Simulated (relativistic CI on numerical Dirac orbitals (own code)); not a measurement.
**Ir15+: computed level list**

Computed by Dirac-Coulomb-Breit CI, orbitals from a KLI potential per configuration, model QED (radiative potential, 1s self-energy scaled to tabulated hydrogen-like ionisation energies), unscaled Slater integrals (own radial code, finite nucleus).

Configuration list (outside the closed core [Kr] 4d10): 4f14 5s2, 4f14 5s 5p, 4f13 5s2 5p, 4f14 5s 5d, 4f13 5s2 5d, 4f14 5s 5f, 4f14 5p 5d, 4f14 5s 5g, 4f13 5s2 6s, 4f14 5p 6s, 4f14 5s 6s, 4f13 5s2 5f, 4f13 5s2 6p, 4f14 5s 6p, 4f13 5s2 6d, 4f14 5p2, 4f13 5p3, 4f13 5p2 5d, 4f14 5d2, 4f13 5p 5d2, 4f13 5d3, 4f14 5f2, 4f13 5p 5f2, 4f13 5d 5f2, 4f14 5p 5f, 4f13 5p2 5f, 4f13 5p 5d 5f. Double excitations out of closed p, d and f shells are left out; levels of such configurations are missing from the list, as are those of other unlisted configurations, and high levels can miss mixing partners. Some configurations lack a partner that the ground configuration has and come out too high, among them 4f13 5s2 6s, 4f13 5s2 6p, 4f13 5s2 6d, 4f13 5s2 5f.

| No. | Configuration | Term | J | E (cm⁻¹) | % | Landé g | jj configuration (%) |
| --- | --- | --- | --- | --- | --- | --- | --- |
| 1 | 4f14 5s2 | 1S | 0 | 0 | 99 |  | closed (99) |
| 2 | 4f13 5s2 5p | 3D | 3 | 208477 | 63 | 1.225 | 4f7/2^7 5p1/2 (99) |
| 3 | 4f13 5s2 5p | 3G | 4 | 212224 | 45 | 1.073 | 4f7/2^7 5p1/2 (99) |
| 4 | 4f13 5s2 5p | 3G | 3 | 233632 | 78 | 0.810 | 4f5/2^5 4f7/2^8 5p1/2 (99) |
| 5 | 4f13 5s2 5p | 3F | 2 | 241459 | 39 | 0.916 | 4f5/2^5 4f7/2^8 5p1/2 (99) |
| 6 | 4f14 5s 5p | 3P° | 0 | 265025 | 100 |  | 5s 5p1/2 (100) |
| 7 | 4f14 5s 5p | 3P° | 1 | 286211 | 85 | 1.422 | 5s 5p1/2 (95) |
| 8 | 4f13 5s2 5p | 3G | 5 | 359915 | 99 | 1.198 | 4f7/2^7 5p3/2 (99) |
| 9 | 4f13 5s2 5p | 3D | 2 | 363399 | 53 | 1.086 | 4f7/2^7 5p3/2 (92) |
| 10 | 4f13 5s2 5p | 1F | 3 | 370362 | 44 | 1.125 | 4f7/2^7 5p3/2 (98) |
| 11 | 4f13 5s2 5p | 3D | 1 | 377243 | 99 | 0.495 | 4f5/2^5 4f7/2^8 5p3/2 (99) |
| 12 | 4f13 5s2 5p | 3F | 4 | 377244 | 70 | 1.175 | 4f7/2^7 5p3/2 (98) |
| 13 | 4f13 5s2 5p | 3G | 4 | 388791 | 53 | 1.046 | 4f5/2^5 4f7/2^8 5p3/2 (98) |
| 14 | 4f13 5s2 5p | 3F | 2 | 396854 | 60 | 0.823 | 4f5/2^5 4f7/2^8 5p3/2 (91) |
| 15 | 4f13 5s2 5p | 3F | 3 | 400612 | 49 | 0.997 | 4f5/2^5 4f7/2^8 5p3/2 (98) |
| 16 | 4f14 5s 5p | 3P° | 2 | 418573 | 100 | 1.500 | 5s 5p3/2 (100) |
| 17 | 4f14 5s 5p | 1P° | 1 | 482796 | 84 | 1.076 | 5s 5p3/2 (94) |
| 18 | 4f14 5p2 | 3P | 0 | 620712 | 75 |  | 5p1/2^2 (98) |
| 19 | 4f14 5p2 | 3P | 1 | 750280 | 100 | 1.500 | 5p1/2 5p3/2 (100) |
| 20 | 4f14 5p2 | 1D | 2 | 753603 | 61 | 1.164 | 5p1/2 5p3/2 (94) |
| 21 | 4f13 5s2 5d | 3P° | 2 | 856487 | 79 | 1.421 | 4f7/2^7 5d3/2 (91) |
| 22 | 4f13 5s2 5d | 3H° | 5 | 865506 | 54 | 1.028 | 4f7/2^7 5d3/2 (98) |
| 23 | 4f13 5s2 5d | 3D° | 3 | 872622 | 46 | 1.176 | 4f7/2^7 5d3/2 (97) |
| 24 | 4f13 5s2 5d | 3G° | 4 | 876025 | 39 | 1.053 | 4f7/2^7 5d3/2 (94) |
| 25 | 4f13 5s2 5d | 3P° | 1 | 883048 | 78 | 1.280 | 4f5/2^5 4f7/2^8 5d3/2 (46) |
| 26 | 4f13 5s2 5d | 3H° | 4 | 888893 | 78 | 0.871 | 4f5/2^5 4f7/2^8 5d3/2 (89) |
| 27 | 4f13 5s2 5d | 3H° | 6 | 888924 | 99 | 1.165 | 4f7/2^7 5d5/2 (99) |
| 28 | 4f14 5p2 | 3P | 2 | 891927 | 61 | 1.310 | 5p3/2^2 (81) |
| 29 | 4f13 5s2 5d | 3D° | 2 | 892195 | 33 | 1.045 | 4f7/2^7 5d5/2 (80) |
| 30 | 4f13 5s2 5d | 1D° | 2 | 895455 | 65 | 0.894 | 4f5/2^5 4f7/2^8 5d3/2 (86) |
| 31 | 4f13 5s2 5d | 3D° | 3 | 900378 | 44 | 1.079 | 4f7/2^7 5d5/2 (70) |
| 32 | 4f13 5s2 5d | 3F° | 4 | 901832 | 52 | 1.133 | 4f7/2^7 5d5/2 (93) |
| 33 | 4f13 5s2 5d | 3P° | 0 | 902247 | 99 |  | 4f5/2^5 4f7/2^8 5d5/2 (99) |
| 34 | 4f13 5s2 5d | 3G° | 5 | 903545 | 75 | 1.150 | 4f7/2^7 5d5/2 (95) |
| 35 | 4f13 5s2 5d | 1F° | 3 | 904930 | 58 | 0.914 | 4f5/2^5 4f7/2^8 5d3/2 (73) |
| 36 | 4f13 5s2 5d | 3D° | 1 | 911709 | 65 | 0.756 | 4f5/2^5 4f7/2^8 5d5/2 (60) |
| 37 | 4f13 5s2 5d | 3H° | 5 | 917343 | 43 | 1.050 | 4f5/2^5 4f7/2^8 5d5/2 (95) |
| 38 | 4f14 5s 5d | 3D | 1 | 919898 | 100 | 0.498 | 5s 5d3/2 (100) |
| 39 | 4f13 5s2 5d | 3D° | 2 | 920886 | 47 | 0.964 | 4f5/2^5 4f7/2^8 5d5/2 (97) |
| 40 | 4f13 5s2 5d | 1P° | 1 | 922836 | 82 | 0.954 | 4f7/2^7 5d5/2 (51) |
| 41 | 4f13 5s2 5d | 3F° | 3 | 926687 | 42 | 0.989 | 4f5/2^5 4f7/2^8 5d5/2 (97) |
| 42 | 4f13 5s2 5d | 3G° | 4 | 928604 | 54 | 1.035 | 4f5/2^5 4f7/2^8 5d5/2 (97) |
| 43 | 4f14 5s 5d | 3D | 2 | 929129 | 95 | 1.168 | 5s 5d3/2 (66) |
| 44 | 4f14 5s 5d | 3D | 3 | 945821 | 100 | 1.333 | 5s 5d5/2 (100) |
| 45 | 4f14 5p2 | 1S | 0 | 947290 | 74 |  | 5p3/2^2 (98) |
| 46 | 4f14 5s 5d | 1D | 2 | 998529 | 74 | 1.023 | 5s 5d5/2 (59) |
| 47 | 4f13 5p3(2P°) | 3G | 5 | 1005345 | 47 | 1.228 | 4f7/2^7 5p3/2 (97) |
| 48 | 4f13 5p3(2P°) | 3D | 2 | 1010523 | 34 | 1.060 | 4f7/2^7 5p3/2 (86) |
| 49 | 4f13 5p3(4S°) | 3F | 3 | 1013525 | 40 | 1.138 | 4f7/2^7 5p3/2 (96) |
| 50 | 4f13 5p3(2P°) | 3F | 4 | 1020673 | 46 | 1.212 | 4f7/2^7 5p3/2 (95) |
| 51 | 4f13 5p3(2P°) | 3D | 1 | 1027037 | 56 | 0.422 | 4f5/2^5 4f7/2^8 5p3/2 (97) |
| 52 | 4f13 5p3(2P°) | 3G | 4 | 1037822 | 25 | 1.064 | 4f5/2^5 4f7/2^8 5p3/2 (97) |
| 53 | 4f13 5p3(2P°) | 3F | 2 | 1043671 | 54 | 0.833 | 4f5/2^5 4f7/2^8 5p3/2 (89) |
| 54 | 4f13 5p3(2P°) | 3F | 3 | 1047457 | 33 | 1.024 | 4f5/2^5 4f7/2^8 5p3/2 (95) |
| 55 | 4f13 5p3(4S°) | 5F | 5 | 1139185 | 53 | 1.249 | 4f7/2^7 5p1/2 5p3/2^2 (98) |
| 56 | 4f13 5p3(2D°) | 3F | 4 | 1143718 | 42 | 1.206 | 4f7/2^7 5p1/2 5p3/2^2 (96) |
| 57 | 4f13 5p3(4S°) | 3F | 2 | 1146661 | 58 | 0.902 | 4f7/2^7 5p1/2 5p3/2^2 (97) |
| 58 | 4f13 5p3(4S°) | 3F | 3 | 1148603 | 39 | 1.188 | 4f7/2^7 5p1/2 5p3/2^2 (94) |
| 59 | 4f13 5p3(2D°) | 3G | 5 | 1161832 | 70 | 1.142 | 4f7/2^7 5p1/2 5p3/2^2 (98) |
| 60 | 4f13 5p3(2D°) | 3F | 4 | 1162264 | 56 | 1.153 | 4f7/2^7 5p1/2 5p3/2^2 (87) |
| 61 | 4f13 5p3(2D°) | 3H | 6 | 1163191 | 100 | 1.165 | 4f7/2^7 5p1/2 5p3/2^2 (100) |
| 62 | 4f13 5p3(2D°) | 3F | 2 | 1163565 | 44 | 0.890 | 4f5/2^5 4f7/2^8 5p1/2 5p3/2^2 (92) |
| 63 | 4f13 5p3(4S°) | 5F | 1 | 1163569 | 50 | 0.433 | 4f5/2^5 4f7/2^8 5p1/2 5p3/2^2 (89) |
| 64 | 4f13 5p3(2D°) | 3G | 3 | 1164743 | 37 | 1.005 | 4f7/2^7 5p1/2 5p3/2^2 (63) |
| 65 | 4f13 5p3(2D°) | 1P | 1 | 1165025 | 41 | 0.924 | 4f7/2^7 5p1/2 5p3/2^2 (90) |
| 66 | 4f13 5p3(2D°) | 1D | 2 | 1169861 | 56 | 1.167 | 4f7/2^7 5p1/2 5p3/2^2 (91) |
| 67 | 4f13 5p3(2D°) | 3D | 3 | 1170014 | 27 | 1.084 | 4f5/2^5 4f7/2^8 5p1/2 5p3/2^2 (62) |
| 68 | 4f13 5p3(4S°) | 3F | 4 | 1172905 | 42 | 1.070 | 4f5/2^5 4f7/2^8 5p1/2 5p3/2^2 (90) |
| 69 | 4f13 5p3(2D°) | 3H | 5 | 1188015 | 52 | 1.023 | 4f5/2^5 4f7/2^8 5p1/2 5p3/2^2 (99) |
| 70 | 4f13 5p3(2D°) | 3F | 3 | 1188364 | 44 | 1.056 | 4f5/2^5 4f7/2^8 5p1/2 5p3/2^2 (74) |

Energies count from the lowest computed level; ° marks odd parity. Percentages are summed over parent terms; the parents shown are those of the largest component, closed shells are left out there. Filled j subshells are mostly left out of the jj labels.

The mean weight of the leading LS term, summed over parents, in these 70 levels is 62 %, and that of the leading jj configuration (from the same eigenvectors) 90 %, so jj coupling describes them better and the LS labels are nominal.

At this charge transitions that keep the count of f electrons are usually good to a few per cent. Levels and lines within the n = 5 or 6 shells can be off by up to 10 % or somewhat more, and those that change n by about 2 %, since core polarisation is missing. Levels that differ in their count of f electrons can be misplaced by several ten thousand cm⁻¹, since the correlation energy of f electrons is missing or only estimated; rates across such gaps can be off by orders of magnitude.

LS names give the leading component of a level, which can be under half, so a name can repeat, a term be missing and a line seem to break the LS rules.

Run time: the run behind this needed 6.7 s (wall time) on one thread of Intel Xeon Platinum 8375C (Ice Lake). The host was shared, so the time is rough.
